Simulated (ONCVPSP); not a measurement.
# Configuration tests for neptunium (ONCV)

```
Element                 : neptunium
Generator               : ONCVPSP 4.0.1
Type                    : optimised norm-conserving Vanderbilt (ONCV)
Functional              : PBE
Relativity              : fully relativistic
Frozen core             : [Xe] 4f14 5d10 6s2
Valence charge          : 13
Reference configuration : 5f4 6p6 6d1 7s2
Partial waves           : 7s: rc 3.70 bohr, ncon 4, nbas 7, qcut 1.6 1/bohr, 2 projectors, debl 1 Ha; 6p: rc 2.10 bohr, ncon 4, nbas 7, qcut 4 1/bohr, 2 projectors, debl 0.8 Ha; 6d: rc 2.85 bohr, ncon 4, nbas 7, qcut 3.8 1/bohr, 1 projector; 5f: rc 1.75 bohr, ncon 4, nbas 8, qcut 11.5 1/bohr, 1 projector
Local potential         : polynomial inside 1.60 bohr (lpopt 5, dvloc0 3 Ha)
Core correction         : none
```

Open shells are filled in proportion to 2j + 1.

Energies are relative to the spin-unpolarised reference configuration 5f4 6p6 6d1 7s2; without spin polarisation the order of configurations can differ from experiment. Not all tests gave a result: 1 of 4 tests not solved or not reliable.

| valence configuration | charge | ΔE all-electron (eV) | error AE − PS (meV) |
| --- | --- | --- | --- |
| 5f4 6p6 6d1 7s1 | +1 | 6.827 | -2.4 |
| 5f4 6p6 6d1 7s0 | +2 | 19.082 | -11 |
| 5f4 6p6 6d0 7s2 | +1 | 5.386 | +1.4 |

Note: ghosts flagged at negative energy: s at -61.7 eV; GHOST(+) flagged for s at 50.0 eV. A true bound ghost makes a file unfit for plane-wave use.

Time and hardware: the ONCVPSP run behind this took 9 s on one thread (processor not recorded). Command: `oncvpspr.x < Np.dat > Np.out`.
